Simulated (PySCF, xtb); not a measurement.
Al2(mu-OMe)2(F)4 (C2H6Al2F4O2), SMILES C[O][Al]([F])[F].C[O][Al]([F])[F] (of the two monomers; the molecule is their bridged dimer), neutral, multiplicity 1. One conformer was computed; it need not be the lowest.

Harmonic wavenumbers (cm⁻¹) from GFN2-xTB (xtb) at its own minimum, in rising order: 41, 53, 60, 67, 81, 94, 103, 121, 149, 161, 175, 199, 258, 294, 294, 312, 446, 454, 495, 537, 730, 760, 865, 882, 1059, 1092, 1132, 1135, 1140, 1140, 1407, 1407, 1456, 1456, 1462, 1462, 2982, 2985, 2985, 2987, 2988, 2990.

Problem. What does PySCF with r2SCAN-D4/def2-SVP give at its own minimum? (An estimate is asked for; the answer gives what the named calculation found.)

Solution. 56, 62, 63, 90, 91, 94, 121, 156, 174, 193, 198, 246, 264, 337, 357, 366, 500, 562, 584, 625, 814, 833, 933, 945, 1081, 1137, 1175, 1176, 1203, 1204, 1462, 1465, 1473, 1474, 1479, 1480, 3044, 3045, 3161, 3161, 3163, 3163. Paired by order, the mean absolute difference is 55 cm⁻¹ and the zero-point energies are 58.5 and 61.8 kcal/mol.
